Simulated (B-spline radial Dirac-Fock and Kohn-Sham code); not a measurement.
Magnetic form factor of the 4f shell of Pa³³⁺

System: the Pa³³⁺ ion in the configuration [Kr] 4d10 4f12.

Input file task.json (cfg lists n, l and occupation; rrms is the nuclear radius in fm):

```json
{"items": [{
  "Z": 91,
  "q": 33,
  "cfg": [[1, 0, 2], [2, 0, 2], [2, 1, 6], [3, 0, 2], [3, 1, 6], [3, 2, 10], [4, 0, 2], [4, 1, 6], [4, 2, 10], [4, 3, 12]],
  "A": 231,
  "rrms": 5.6995,
  "do": ["scatter"],
  "s": [0.0, 0.05, 0.1, 0.15, 0.2, 0.25, 0.3, 0.35, 0.4, 0.45, 0.5, 0.6, 0.7, 0.8, 0.9, 1.0, 1.1, 1.2, 1.4, 1.6, 1.8, 2.0, 2.5, 3.0, 3.5, 4.0, 5.0, 6.0],
  "pz": [0, 0.1, 0.2, 0.3, 0.4, 0.5, 0.6, 0.8, 1.0, 1.2, 1.4, 1.6, 1.8, 2.0, 2.5, 3.0, 4.0, 5.0, 7.0, 10.0, 15.0, 20.0, 30.0, 40.0, 60.0, 100.0],
  "hv_scatter": [5000, 8047.8, 17479.3, 20000, 30000, 50000, 100000, 1000000]
}]}
```

Run with: `python xray_run.py task.json out`

Calculated with a radial atomic solver, using relativistic Hartree-Fock (Dirac-Fock) wave functions, averaged over the configuration. ⟨j_K⟩ is the integral of the 4f radial density with the spherical Bessel function j_K(4πsr), s = sin θ/λ.

Hund's rules give S = 1, L = 5, J = 6 for 4f12, so g = 1.167, and the dipole approximation is F = ⟨j0⟩ + C₂⟨j2⟩ with C₂ = (2 − g)/g = 0.714.

```csv
s (Å⁻¹),⟨j0⟩,⟨j2⟩,⟨j4⟩,⟨j6⟩,F (dipole)
0,1.0000,0.0000,0.0000,0.0000,1.0000
0.05,0.9976,0.0010,0.0000,0.0000,0.9983
0.1,0.9904,0.0038,0.0000,0.0000,0.9931
0.15,0.9784,0.0086,0.0000,0.0000,0.9846
0.2,0.9620,0.0151,0.0001,0.0000,0.9728
0.25,0.9412,0.0232,0.0002,0.0000,0.9578
0.3,0.9165,0.0328,0.0005,0.0000,0.9399
0.35,0.8880,0.0437,0.0008,0.0000,0.9192
0.4,0.8563,0.0556,0.0014,0.0000,0.8960
0.45,0.8217,0.0684,0.0021,0.0000,0.8705
0.5,0.7846,0.0818,0.0032,0.0001,0.8430
0.6,0.7049,0.1095,0.0061,0.0002,0.7831
0.7,0.6207,0.1368,0.0104,0.0005,0.7184
0.8,0.5354,0.1622,0.0162,0.0010,0.6513
0.9,0.4521,0.1843,0.0234,0.0019,0.5837
1,0.3731,0.2022,0.0318,0.0032,0.5175
1.1,0.3002,0.2152,0.0413,0.0049,0.4540
1.2,0.2348,0.2233,0.0513,0.0073,0.3943
1.4,0.1283,0.2254,0.0716,0.0137,0.2893
1.6,0.0534,0.2122,0.0897,0.0222,0.2049
```

Radial moments of the shell: ⟨r²⟩ = 0.1315, ⟨r⁴⟩ = 0.02866, ⟨r⁶⟩ = 0.009418 in powers of bohr.
